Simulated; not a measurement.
Gas-phase electronic energies from the program, PBE0-D4/def2-TZVP geometries. CCSD(T)/CBS is the MP2 limit (def2-TZVPP, def2-QZVPP) plus CCSD(T) − MP2 in def2-TZVPP, frozen cores. This one scheme is used for every species. Functionals use def2-TZVPP. Each species was taken in one conformer, which may not be the lowest.

`CO[Si](F)(C#N)OC` + `O=CO` → `N#COC=O` + `CO[SiH](F)OC`  (substitution at a C–Si bond)

`CO[Si](F)(C#N)OC`:

Cartesian coordinates in Å:
```
C -0.221 -1.749 1.683
O -0.988 -0.597 1.376
Si -0.789 0.382 0.126
F -1.823 1.563 0.269
C -1.210 -0.470 -1.459
N -1.408 -1.024 -2.449
O 0.729 0.896 0.025
C 1.324 1.643 -1.022
H -0.350 -2.517 0.915
H -0.578 -2.138 2.636
H 0.839 -1.499 1.771
H 1.078 1.219 -2.000
H 0.993 2.683 -0.987
H 2.404 1.608 -0.884
```

`O=CO`:

Cartesian coordinates in Å:
```
O -0.450 1.155 -0.498
C -0.088 0.310 0.265
O 0.318 -0.914 -0.080
H -0.040 0.424 1.357
H 0.261 -0.975 -1.045
```

`N#COC=O`:

Cartesian coordinates in Å:
```
N -0.461 1.847 -1.418
C -0.564 0.984 -0.663
O -0.755 0.030 0.195
C 0.350 -0.756 0.534
O 1.429 -0.608 0.093
H 0.000 -1.497 1.259
```

`CO[SiH](F)OC`:

```xyz
13

C     1.639   -0.920    1.285
O     0.470   -0.729    0.518
Si   -0.569    0.510    0.660
F     0.286    1.859    0.684
O    -1.586    0.483   -0.590
C    -1.243    0.344   -1.954
H     1.396   -1.123    2.334
H     2.295   -0.046    1.237
H     2.173   -1.782    0.882
H    -1.366    0.480    1.896
H    -0.762    1.253   -2.329
H    -2.162    0.176   -2.517
H    -0.571   -0.504   -2.107
```

| level | ΔE (eV) |
| --- | --- |
| ωB97X-V | 1.66 |
| ωB97M-V | 1.72 |

**Question.** What does CCSD(T)/CBS give? (Estimate.)

**Answer.** Computed: +1.77 eV. The listed levels differ from it by -0.11, -0.05 eV.

Largest T1 diagnostic among the species: 0.017.

The D4 term adds +0.05 eV with B3LYP and +0.03 eV with PBE0; it sums over pairs of atoms, weighted by their polarisabilities, and B3LYP, whose exchange is more repulsive, gets the larger term. From PBE to PBE0 (25 % exact exchange), in def2-TZVPP and without D4, ΔE moves by +0.09 eV.

B3LYP here is the variant with VWN-RPA as its local correlation; programs differ in this.

CCSD(T)/CBS has its own doubt, a few kJ/mol and more with outer-core shells, so smaller differences from it don't rank the levels.

Wall times of runs on species here (5 to 14 atoms): PBE0-D4/def2-TZVPP single point (4 runs), 1.6 to 24 s each on 2 threads, plus one NVIDIA H100 GPU for 2 of the runs; wB97M-V/def2-TZVPP single point (4 runs), 4.5 to 57 s each on 2 threads, plus one NVIDIA H100 GPU for 2 of the runs; CCSD(T)/def2-TZVPP single point (4 runs), 11 to 50 s each on 2 threads, plus one NVIDIA H100 GPU for 2 of the runs; CCSD(T)/def2-QZVPP single point, 8 min on 2 threads. They ran on various AMD EPYC and Arm Neoverse processors (where recorded). Some hosts and some GPUs were shared with other jobs. The program was a development build.
